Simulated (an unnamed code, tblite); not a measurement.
Removing an electron: GaCl2(CCH) (C₂HCl₂Ga). The state is a singlet with charge 0. Geometry: r2SCAN-D4/def2-SVP. The unnamed code, gas phase; energy differences of separate SCF runs; the oxidised species was run as a doublet alone.

Cartesian coordinates in Å:
```
Ga -0.618 -0.783 0.580
Cl -1.332 -2.557 -0.353
Cl -1.103 -0.534 2.638
C 0.388 0.497 -0.364
C 1.044 1.324 -0.979
H 1.621 2.054 -1.521
```

The xTB rows come from tblite.

```tsv
level	−HOMO (eV)	vertical IE (eV)	−LUMO (eV)	HOMO–LUMO gap (eV)
GFN1-xTB	12.69	15.07	6.63	6.06
GFN2-xTB	12.02	14.89	7.63	4.38
PBE-D4/def2-TZVP	7.55	10.32	2.80	4.75
r2SCAN-D4/def2-TZVP	7.83	10.52	2.62	5.20
PBE0-D4/def2-TZVP	8.81	10.82	2.01	6.80
```

 Raw xTB energy differences between charge states are shifted by several eV; the methods need an empirical correction for them.

Timing: 10 timed runs behind this (inputs of 6 atoms) needed up to 15 s of wall time each (median 1.7 s), on 1 to 4 threads of Arm Neoverse V2. The hosts were shared, and the unnamed code was a development build.
